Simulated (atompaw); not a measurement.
Plane-wave convergence, PAW (atompaw) potential for Mn (Z = 25)

atompaw 4.2.0.5 input, output lines left out:

```
Mn 25
GGA-PBESOL scalarrelativistic loggrid 1500 logderivrange -9 5 351
4 4 3 0 0 0
4 0 1.5
4 1 0
3 2 5
0 0 0
c
c
v
v
c
v
v
v
2
1.90 1.50 1.50 1.10
n
n
y
0.4
n
bloechl besselshape
bessel
```

The pseudo-atom Hamiltonian at the reference potential is diagonalised in spherical Bessel functions j_l(qr) that vanish at 20 bohr, with q² up to the cutoff. All-electron valence levels (Ry): 3s -6.5836, 4s -0.6174, 3p -4.2937, 4p -0.3028, 3d -0.7857.

**Question.** How do the lowest levels (Ry) of each channel move with the cutoff, and are there ghosts?

**Answer.**

```json
{"cutoff (Ry)": "8", "s #1": "-5.9756", "s #2": "-0.5161", "s #3": "-0.0904", "p #1": "-3.1439", "p #2": "-0.2078", "p #3": "-0.0279", "d #1": "-0.1359", "f #1": "0.0326", "f #2": "0.1407", "Σ f·Δε (mRy)": "11516.3"}
{"cutoff (Ry)": "12", "s #1": "-6.3553", "s #2": "-0.5718", "s #3": "-0.0989", "p #1": "-3.7655", "p #2": "-0.2391", "p #3": "-0.0351", "d #1": "-0.3317", "f #1": "0.0326", "f #2": "0.1406", "Σ f·Δε (mRy)": "5964.4"}
{"cutoff (Ry)": "15", "s #1": "-6.4542", "s #2": "-0.5901", "s #3": "-0.1017", "p #1": "-4.0149", "p #2": "-0.2570", "p #3": "-0.0388", "d #1": "-0.4519", "f #1": "0.0326", "f #2": "0.1406", "Σ f·Δε (mRy)": "3642.0"}
{"cutoff (Ry)": "21", "s #1": "-6.5596", "s #2": "-0.6125", "s #3": "-0.1050", "p #1": "-4.1853", "p #2": "-0.2762", "p #3": "-0.0426", "d #1": "-0.6661", "f #1": "0.0326", "f #2": "0.1406", "Σ f·Δε (mRy)": "1303.9"}
{"cutoff (Ry)": "25", "s #1": "-6.5725", "s #2": "-0.6154", "s #3": "-0.1055", "p #1": "-4.2458", "p #2": "-0.2876", "p #3": "-0.0447", "d #1": "-0.7127", "f #1": "0.0326", "f #2": "0.1406", "Σ f·Δε (mRy)": "677.9"}
{"cutoff (Ry)": "35", "s #1": "-6.5827", "s #2": "-0.6173", "s #3": "-0.1057", "p #1": "-4.2870", "p #2": "-0.3000", "p #3": "-0.0470", "d #1": "-0.7732", "f #1": "0.0326", "f #2": "0.1406", "Σ f·Δε (mRy)": "104.6"}
{"cutoff (Ry)": "45", "s #1": "-6.5835", "s #2": "-0.6174", "s #3": "-0.1057", "p #1": "-4.2927", "p #2": "-0.3024", "p #3": "-0.0474", "d #1": "-0.7835", "f #1": "0.0326", "f #2": "0.1406", "Σ f·Δε (mRy)": "17.4"}
{"cutoff (Ry)": "50", "s #1": "-6.5835", "s #2": "-0.6174", "s #3": "-0.1057", "p #1": "-4.2933", "p #2": "-0.3026", "p #3": "-0.0475", "d #1": "-0.7850", "f #1": "0.0326", "f #2": "0.1406", "Σ f·Δε (mRy)": "6.6"}
{"cutoff (Ry)": "60", "s #1": "-6.5836", "s #2": "-0.6174", "s #3": "-0.1057", "p #1": "-4.2937", "p #2": "-0.3028", "p #3": "-0.0475", "d #1": "-0.7855", "f #1": "0.0326", "f #2": "0.1406", "Σ f·Δε (mRy)": "1.4"}
{"cutoff (Ry)": "70", "s #1": "-6.5836", "s #2": "-0.6174", "s #3": "-0.1057", "p #1": "-4.2937", "p #2": "-0.3028", "p #3": "-0.0475", "d #1": "-0.7857", "f #1": "0.0326", "f #2": "0.1406", "Σ f·Δε (mRy)": "0.3"}
{"cutoff (Ry)": "90", "s #1": "-6.5836", "s #2": "-0.6174", "s #3": "-0.1057", "p #1": "-4.2937", "p #2": "-0.3028", "p #3": "-0.0475", "d #1": "-0.7857", "f #1": "0.0326", "f #2": "0.1406", "Σ f·Δε (mRy)": "0.0"}
{"cutoff (Ry)": "400", "s #1": "-6.5836", "s #2": "-0.6174", "s #3": "-0.1057", "p #1": "-4.2937", "p #2": "-0.3028", "p #3": "-0.0475", "d #1": "-0.7857", "f #1": "0.0326", "f #2": "0.1406", "Σ f·Δε (mRy)": "0.0"}
```

Result: no extra level below or beside the all-electron valence levels (s, p, d, f tested); 10 mRy is reached at 50 Ry and 1 mRy at 70 Ry.

Cost: the atompaw run behind this took 4.6 s of wall time on one thread (processor not recorded).
